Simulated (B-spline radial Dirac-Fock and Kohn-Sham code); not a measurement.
# Ionisation of each subshell: Po²¹⁺

System: Po²¹⁺, [Kr] 4d10 4f14 5s2 5p1; nuclear rms radius 5.5628 fm (A = 209).

Model: Dirac-Fock (average of configuration) total-energy differences with a finite nucleus, the Breit interaction including its frequency dependence, and self-energy and vacuum-polarisation corrections. Program: a radial finite-basis atomic code. The model has no electron correlation. Energies are counted from the vacuum level.

All terms are in eV, carry their sign (relaxation lowers the binding energy) and add up to the binding energy; ⟨r⟩ is the mean radius of the orbital in the initial state.

| subshell | −ε (Koopmans) | relaxation | Gaunt | retardation | self-energy | vacuum polarisation | binding energy | ⟨r⟩ (bohr) |
| --- | --- | --- | --- | --- | --- | --- | --- | --- |
| K | 94254.3 | -84.90 | -387.06 | 36.53 | -238.40 | 52.55 | 93633.0 | 0.016 |
| L1 | 17581.4 | -46.78 | -44.98 | 3.36 | -36.77 | 7.70 | 17463.9 | 0.065 |
| L2 | 16890.9 | -51.85 | -76.57 | 7.80 | -1.76 | 0.61 | 16769.1 | 0.053 |
| L3 | 14429.7 | -47.42 | -50.63 | 11.44 | -3.15 | -0.25 | 14339.6 | 0.062 |
| M1 | 4714.8 | -22.37 | -8.72 | 0.64 | -8.60 | 1.77 | 4677.5 | 0.168 |
| M2 | 4404.1 | -23.66 | -14.96 | 1.32 | -0.61 | 0.15 | 4366.3 | 0.159 |
| M3 | 3843.4 | -21.30 | -9.56 | 2.28 | -0.81 | -0.07 | 3813.9 | 0.175 |
| M4 | 3343.2 | -24.42 | -6.81 | 0.67 | 0.58 | -0.08 | 3313.1 | 0.152 |
| M5 | 3225.7 | -23.60 | -4.79 | 0.73 | 0.27 | -0.08 | 3198.2 | 0.157 |
| N1 | 1505.8 | -5.72 | -2.12 | 0.18 | -2.21 | 0.46 | 1496.4 | 0.368 |
| N2 | 1368.1 | -5.81 | -3.55 | 0.33 | -0.12 | 0.03 | 1359.0 | 0.369 |
| N3 | 1225.9 | -4.73 | -2.15 | 0.56 | -0.17 | -0.02 | 1219.4 | 0.401 |
| N4 | 1003.5 | -4.87 | -1.25 | 0.13 | 0.16 | -0.03 | 997.7 | 0.402 |
| N5 | 976.5 | -4.53 | -0.79 | 0.15 | 0.09 | -0.02 | 971.4 | 0.412 |
| N6 | 686.2 | -4.93 | -0.12 | -0.02 | 0.13 | -0.02 | 681.2 | 0.409 |
| N7 | 679.8 | -4.75 | 0.08 | -0.02 | 0.10 | -0.02 | 675.2 | 0.414 |
| O1 | 624.5 | -0.52 | -0.61 | 0.06 | -0.60 | 0.12 | 623.0 | 0.748 |
| O2,3 | 551.4 | -0.39 | -0.72 | 0.14 | -0.04 | 0.00 | 550.4 | 0.825 |

For the deepest level, K (1s), the Breit terms make up -0.374 % of the binding energy, QED -0.198 % and orbital relaxation -0.091 %.

Spin-orbit splittings: 2p 2429.5 eV, 3p 552.4 eV, 3d 114.9 eV, 4p 139.6 eV, 4d 26.29 eV, 4f 6.02 eV.

Going to the tabulated ground configuration of the next ion removes an electron from O2,3 (5p), computed at 550.4 eV. NIST lists 590 ± 30 eV as the ionisation energy of this species (theoretical), +39.65 eV from the computed value. Where a p, d or f shell is open in either ion the computed value averages over both j values and all terms, while the table refers to the lowest levels; that difference holds spin-orbit splitting (largest in heavy or highly charged ions), term energies where several electrons share open shells, and correlation, and it can reach 10 % or more.
